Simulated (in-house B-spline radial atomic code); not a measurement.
# Binding energies in neutral uranium

NIST's tabulated ground configuration is [Rn] 5f3 6d1 7s2; each binding energy is the energy of the ion with one electron taken from that subshell, relaxed, less that of the parent. All numbers are computed (Dirac-Hartree-Fock, average of configuration; Fermi nucleus of rms radius 5.8571 fm) with a radial B-spline atomic code at the basis-set limit, not measured. Energies include first-order Breit, QED and recoil terms.

```json
{"subshell": "1s", "X-ray name": "K", "binding energy (eV)": "115598", "-ε (eV)": "116440.0", "relaxation (eV)": "106.3"}
{"subshell": "2s", "X-ray name": "L1", "binding energy (eV)": "21769.9", "-ε (eV)": "21936.1", "relaxation (eV)": "64.4"}
{"subshell": "2p1/2", "X-ray name": "L2", "binding energy (eV)": "20954.5", "-ε (eV)": "21126.3", "relaxation (eV)": "70.2"}
{"subshell": "2p3/2", "X-ray name": "L3", "binding energy (eV)": "17172.6", "-ε (eV)": "17294.8", "relaxation (eV)": "64.1"}
{"subshell": "3s", "X-ray name": "M1", "binding energy (eV)": "5563.1", "-ε (eV)": "5622.0", "relaxation (eV)": "37.2"}
{"subshell": "3p1/2", "X-ray name": "M2", "binding energy (eV)": "5194.9", "-ε (eV)": "5254.5", "relaxation (eV)": "38.8"}
{"subshell": "3p3/2", "X-ray name": "M3", "binding energy (eV)": "4315.9", "-ε (eV)": "4362.6", "relaxation (eV)": "35.5"}
{"subshell": "4s", "X-ray name": "N1", "binding energy (eV)": "1454.8", "-ε (eV)": "1478.2", "relaxation (eV)": "18.1"}
{"subshell": "4p1/2", "X-ray name": "N2", "binding energy (eV)": "1288.3", "-ε (eV)": "1311.4", "relaxation (eV)": "18.3"}
{"subshell": "4p3/2", "X-ray name": "N3", "binding energy (eV)": "1057.2", "-ε (eV)": "1076.0", "relaxation (eV)": "16.5"}
{"subshell": "5s", "X-ray name": "O1", "binding energy (eV)": "333.4", "-ε (eV)": "342.8", "relaxation (eV)": "8.2"}
{"subshell": "5p1/2", "X-ray name": "O2", "binding energy (eV)": "266.7", "-ε (eV)": "275.6", "relaxation (eV)": "7.9"}
{"subshell": "5p3/2", "X-ray name": "O3", "binding energy (eV)": "212.8", "-ε (eV)": "220.2", "relaxation (eV)": "7.1"}
{"subshell": "6s", "X-ray name": "P1", "binding energy (eV)": "55.29", "-ε (eV)": "58.17", "relaxation (eV)": "2.68"}
{"subshell": "6p1/2", "X-ray name": "P2", "binding energy (eV)": "34.01", "-ε (eV)": "36.55", "relaxation (eV)": "2.41"}
{"subshell": "6p3/2", "X-ray name": "P3", "binding energy (eV)": "24.86", "-ε (eV)": "26.79", "relaxation (eV)": "1.91"}
{"subshell": "5f", "X-ray name": "-", "binding energy (eV)": "5.91", "-ε (eV)": "9.02", "relaxation (eV)": "3.24"}
{"subshell": "7s", "X-ray name": "-", "binding energy (eV)": "5.24", "-ε (eV)": "5.51", "relaxation (eV)": "0.25"}
{"subshell": "6d", "X-ray name": "-", "binding energy (eV)": "4.51", "-ε (eV)": "5.09", "relaxation (eV)": "0.60"}
```

Relaxation = -ε minus the binding energy without Breit, QED and recoil terms.

Emission lines follow as differences of binding energies, with λ = 12398.42 eV·Å / E:

| line | holes | energy (eV) | wavelength (Å) |
| --- | --- | --- | --- |
| K-L3 | 1s → 2p3/2 | 98425.2 | 0.12597 |
| K-L2 | 1s → 2p1/2 | 94643.3 | 0.131 |
| K-M3 | 1s → 3p3/2 | 111281.9 | 0.11141 |
| L1-M3 | 2s → 3p3/2 | 17454.0 | 0.71035 |
| L3-M1 | 2p3/2 → 3s | 11609.5 | 1.068 |

Q: What screening constant σ does Moseley's law, E = (3/4)·13.6057 eV·(Z - σ)², need for K-L3?

A: σ = -6.21.

Moseley's non-relativistic formula needs a falling, then negative, screening constant for heavy elements, because relativity binds the 1s electron more strongly than the formula allows.

Q: What does it cost to remove both a 2s and a 3p3/2 electron?

A: 26204 eV, which is 118.2 eV more than the two single binding energies together.

Q: What does it cost to remove both a 3p1/2 and a 6s electron?

A: 5263.1 eV, which is 12.97 eV more than the two single binding energies together.

Q: What does it cost to remove two 1s electrons?

A: 233220 eV, which is 2022 eV more than the two single binding energies together.

Timing: 41 timed runs behind this needed 1.9 to 2.5 s of wall time each (median 2 s), on one thread (processor not recorded).
